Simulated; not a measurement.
Cm+, configuration [Rn] 5f7 7s2 (the NIST ground configuration).

Calculated with a radial shooting solver on a logarithmic mesh with Libxc functionals: Dirac Kohn-Sham, PBE, spin-unpolarised, spherical densities, finite nucleus; open shells fill j = l - 1/2 first; Fermi nuclear charge, rms radius 5.8153 fm.

Energy parts (eV):
part                       energy
total                  -852786.01
kinetic                1068330.01
electron-nucleus      -2222202.90
Hartree                 315179.86
exchange-correlation    -14092.97

Orbitals (lengths in bohr, moments of r in powers of bohr):
[
 {"orbital": "1s1/2", "occ.": "2", "eigenvalue (eV)": "-128368.8", "<r>": "0.01281", "small-component weight": "1.41e-01"},
 {"orbital": "2s1/2", "occ.": "2", "eigenvalue (eV)": "-24379.42", "<r>": "0.05290", "small-component weight": "3.34e-02"},
 {"orbital": "2p1/2", "occ.": "2", "eigenvalue (eV)": "-23573.81", "<r>": "0.04254", "small-component weight": "3.37e-02"},
 {"orbital": "2p3/2", "occ.": "4", "eigenvalue (eV)": "-18834.79", "<r>": "0.05333", "small-component weight": "2.79e-02"},
 {"orbital": "3s1/2", "occ.": "2", "eigenvalue (eV)": "-6246.070", "<r>": "0.1380", "small-component weight": "1.16e-02"},
 {"orbital": "3p1/2", "occ.": "2", "eigenvalue (eV)": "-5871.843", "<r>": "0.1292", "small-component weight": "1.15e-02"},
 {"orbital": "3p3/2", "occ.": "4", "eigenvalue (eV)": "-4767.764", "<r>": "0.1486", "small-component weight": "9.85e-03"},
 {"orbital": "3d3/2", "occ.": "4", "eigenvalue (eV)": "-4172.545", "<r>": "0.1278", "small-component weight": "9.74e-03"},
 {"orbital": "3d5/2", "occ.": "6", "eigenvalue (eV)": "-3954.064", "<r>": "0.1334", "small-component weight": "9.33e-03"},
 {"orbital": "4s1/2", "occ.": "2", "eigenvalue (eV)": "-1638.532", "<r>": "0.2987", "small-component weight": "4.26e-03"},
 {"orbital": "4p1/2", "occ.": "2", "eigenvalue (eV)": "-1466.251", "<r>": "0.2961", "small-component weight": "4.17e-03"},
 {"orbital": "4p3/2", "occ.": "4", "eigenvalue (eV)": "-1172.236", "<r>": "0.3337", "small-component weight": "3.52e-03"},
 {"orbital": "4d3/2", "occ.": "4", "eigenvalue (eV)": "-897.7141", "<r>": "0.3287", "small-component weight": "3.30e-03"},
 {"orbital": "4d5/2", "occ.": "6", "eigenvalue (eV)": "-844.4303", "<r>": "0.3397", "small-component weight": "3.15e-03"},
 {"orbital": "4f5/2", "occ.": "6", "eigenvalue (eV)": "-482.9950", "<r>": "0.3250", "small-component weight": "2.81e-03"},
 {"orbital": "4f7/2", "occ.": "8", "eigenvalue (eV)": "-468.6094", "<r>": "0.3303", "small-component weight": "2.75e-03"},
 {"orbital": "5s1/2", "occ.": "2", "eigenvalue (eV)": "-378.6088", "<r>": "0.6143", "small-component weight": "1.43e-03"},
 {"orbital": "5p1/2", "occ.": "2", "eigenvalue (eV)": "-309.3056", "<r>": "0.6354", "small-component weight": "1.33e-03"},
 {"orbital": "5p3/2", "occ.": "4", "eigenvalue (eV)": "-236.1687", "<r>": "0.7151", "small-component weight": "1.10e-03"},
 {"orbital": "5d3/2", "occ.": "4", "eigenvalue (eV)": "-134.2238", "<r>": "0.7901", "small-component weight": "8.92e-04"},
 {"orbital": "5d5/2", "occ.": "6", "eigenvalue (eV)": "-123.3052", "<r>": "0.8178", "small-component weight": "8.40e-04"},
 {"orbital": "5f5/2", "occ.": "6", "eigenvalue (eV)": "-14.8644", "<r>": "1.209", "small-component weight": "4.20e-04"},
 {"orbital": "5f7/2", "occ.": "1", "eigenvalue (eV)": "-13.4723", "<r>": "1.247", "small-component weight": "3.99e-04"},
 {"orbital": "6s1/2", "occ.": "2", "eigenvalue (eV)": "-63.1477", "<r>": "1.348", "small-component weight": "3.51e-04"},
 {"orbital": "6p1/2", "occ.": "2", "eigenvalue (eV)": "-42.6017", "<r>": "1.499", "small-component weight": "2.82e-04"},
 {"orbital": "6p3/2", "occ.": "4", "eigenvalue (eV)": "-30.6805", "<r>": "1.746", "small-component weight": "2.07e-04"},
 {"orbital": "7s1/2", "occ.": "2", "eigenvalue (eV)": "-10.4743", "<r>": "3.488", "small-component weight": "5.08e-05"}
]

The highest occupied level is 7s1/2 at -10.474 eV. Summed over all electrons, <r^2> = 78.55 bohr^2, which gives a Langevin (diamagnetic) susceptibility term of -62.2 x 10^-6 cm^3/mol. The electron density at the nucleus is 8.671e+06 e/bohr^3.

Timing: the calculation behind this took 0.16 s of wall time on one thread (processor not recorded).
